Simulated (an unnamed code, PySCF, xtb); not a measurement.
Breaking the In1–H2 bond in ClFHIn (SMILES [F][InH][Cl]) (multiplicity 1 held, fragments rigid). Energies count from the point at 1.694 Å.
Geometry at that point (charge 0, multiplicity 1):
```xyz
4

In    -0.09475    -0.41823     0.20223
H     -1.02124    -1.81325     0.45446
F      1.57815    -0.11257     1.16386
Cl    -0.50233     1.37174    -1.22580
```

```
level                                   energy at R = 5.419 Å (kcal/mol)  cost
--------------------------------------  --------------------------------  ----
GFN2-xTB                                                           63.12     -
R-HF/3-21G                                                        160.84     -
U-HF/LANL2DZ                                                       51.58     -
R-HF/def2-TZVPP                                                   155.23     -
R-PBE/def2-TZVPP                                                   94.82    ×1
U-PBE/def2-TZVPP                                                   66.23     -
R-r2SCAN/def2-TZVPP                                               104.61    ×2
U-r2SCAN/def2-TZVPP                                                68.01     -
U-wB97X-V/def2-TZVPP                                               72.63     -
R-MP2/def2-TZVPP                                                   92.51     -
R-SCS-MP2/def2-TZVPP                                               81.90     -
U-SCS-MP2/def2-TZVPP                                               70.30     -
R-CCSD/def2-TZVPP                                                  81.14     -
U-CCSD/def2-TZVPP                                                  70.69     -
R-CCSD(T)/def2-TZVPP                                               64.22    ×7
U-CCSD(T)/def2-TZVPP                                               70.60     -
CASSCF(2,2)/def2-TZVPP                                             63.71     -
SC-NEVPT2 on CASSCF(2,2)/def2-TZVPP                                67.08     -
FIC-MRCISD on CASSCF(2,2)/def2-TZVPP                               70.07     -
FIC-MRCISD+Q on CASSCF(2,2)/def2-TZVPP                             71.56     -
```

The rows run from 51.58 (U-HF/LANL2DZ) to 160.84 kcal/mol (R-HF/3-21G). The 3 U-functionals in def2-TZVPP without D3 or D4 span 6.41, from U-PBE to U-wB97X-V. At this distance restricted coupled cluster fails, because one closed-shell determinant cannot describe the broken bond: R-CCSD ends too high (81.14) and R-CCSD(T) too low (64.22), against 70.07 to 71.56 from the unrestricted coupled-cluster and MRCI rows, so neither value is the bond's true energy.

Restricted levels (R-, RO-) in cc, def2 and unpolarised 6-31G sets keep to the state of the molecule at rest. U- levels take the lowest unrestricted solution at each point, which mixes spins at long bonds. Active spaces are followed from a long bond inwards. Curves can end on different states.

Cores are frozen in the correlated methods. Filled d and f shells under p-block atoms count as core. Rows in 3-21G, LANL2DZ carry no dispersion term and start afresh at each structure; the Pople sets are all-electron and without relativity. LANL2DZ brings its own core potentials from Na on.

Doubts at one or more of the structures used: a restricted determinant that unrestricted orbitals would lower (R-HF/3-21G, R-HF/def2-TZVPP, R-PBE/def2-TZVPP, R-r2SCAN/def2-TZVPP, R-MP2/def2-TZVPP, R-SCS-MP2/def2-TZVPP, R-CCSD/def2-TZVPP, R-CCSD(T)/def2-TZVPP); a spin-contaminated determinant (U-HF/LANL2DZ, U-PBE/def2-TZVPP, U-r2SCAN/def2-TZVPP, U-wB97X-V/def2-TZVPP, U-SCS-MP2/def2-TZVPP, U-CCSD/def2-TZVPP, U-CCSD(T)/def2-TZVPP); other coupled-cluster roots lie near (R-CCSD/def2-TZVPP, R-CCSD(T)/def2-TZVPP).

Programs: the unnamed code with Gaussian orbitals; PySCF for 3-21G rows, LANL2DZ rows; xtb for the GFN methods. Each number belongs to the level named beside it. In def2 rows elements past Kr take small-core potentials, without spin–orbit coupling. The GFN methods have no spin term and hold the electronic entropy of 300 K.

Costs are rough ratios of core time to R-PBE/def2-TZVPP (about 3 s over the structures, on one shared machine); a dash marks a level with no comparable run of its own.
